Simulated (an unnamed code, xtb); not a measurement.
One start, two levels: F3OSi (intended: SMILES [O][Si](F)(F)F), bond Si2-F4 stretched by 0.5 A.

```xyz
5

O      0.1072     1.2930    -1.0490
Si    -0.0573     0.0357    -0.1278
F     -1.5364    -0.2871     0.3289
F      1.0313     0.2675     1.6432
F      0.4554    -1.3089    -0.7952
```
Charge 0, spin multiplicity 2.

With GFN2-xTB (xtb 6.7.1) the first stationary point (minimum) lies 24.9 kcal/mol below the start; the intended bonds are there; point group C3v.

Problem. What does PBE0/def2-TZVP, unrestricted as run in the unnamed code give from the same start?

Solution. The same connectivity: the first stationary point (minimum) lies 56.9 kcal/mol below the start; the intended bonds are there; point group Cs.
Bonds (Å): O1–Si2 1.650, Si2–F3 1.565, Si2–F4 1.565, Si2–F5 1.564; angles (°): O1–Si2–F3 111.6, O1–Si2–F4 111.6, O1–Si2–F5 105.6, F3–Si2–F4 107.4, F3–Si2–F5 110.4, F4–Si2–F5 110.4. GFN2-xTB: This xTB method has no spin polarisation; the multiplicity only sets the occupations.
PBE0: <S²> = 0.75. Bonds are judged by distance (1.2 times the sum of covalent radii, 1.32 for bridging hydrogen, 1.5 where pieces are held stiffly; atoms across a flat four-ring of two O, N, S or halogen bridges, and doubly bridged s-block atoms, are not joined).
